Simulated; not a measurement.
Calculated with an electronic-structure code (gas phase, PBE0-D4/def2-TZVP geometries, no zero-point term in ΔE). CCSD(T)/CBS adds triple-zeta CCSD(T) − MP2 to the extrapolated MP2 energy (def2 sets, frozen cores). This one scheme is used for every species. DFT in def2-TZVPP. B3LYP here is the variant with VWN-RPA as its local correlation; programs differ in this.

`C/N=C(\C)[SiH3]` + `C[NH][AlH2]` → `CC1=[N+](C)[AlH2-][N]1C` + SiH₄  (substitution at a C–Si bond)

| level | ΔE (kJ/mol) |
| --- | --- |
| r2SCAN-D4 | -133.1 |
| B3LYP-D4 | -121.4 |
| CCSD/def2-TZVPP | -119.1 |
| HF/def2-QZVPP | -123.8 |

**Question.** What does CCSD(T)/CBS give? (An estimate is asked.)

**Answer.** The program gave: -116.7 kJ/mol. The listed levels differ from it by -16.4, -4.7, -2.4, -7.1 kJ/mol.

Largest T1 diagnostic among the species: 0.013.

The D4 term adds −8.4 kJ/mol with B3LYP and −5.1 kJ/mol with PBE0; it sums over pairs of atoms, weighted by their polarisabilities, and B3LYP, whose exchange is more repulsive, gets the larger term. From PBE to PBE0 (25 % exact exchange), in def2-TZVPP and without D4, ΔE moves by −8.9 kJ/mol.

CCSD(T)/CBS has its own doubt, a few kJ/mol and more with outer-core shells, so smaller differences from it don't rank the levels.

Wall times of runs on species here (5 to 18 atoms): PBE0-D4/def2-TZVPP single point (4 runs), 0.45 to 20 s each on 2 to 4 threads, plus one NVIDIA H100 GPU for one of the runs; PBE0-D4/def2-TZVP vibrational analysis (2 runs), 9 to 86 s each on 2 threads. They ran on AMD EPYC 7R13 or Arm Neoverse V1 (where recorded). Some hosts and some GPUs were shared, and the program was a development build.
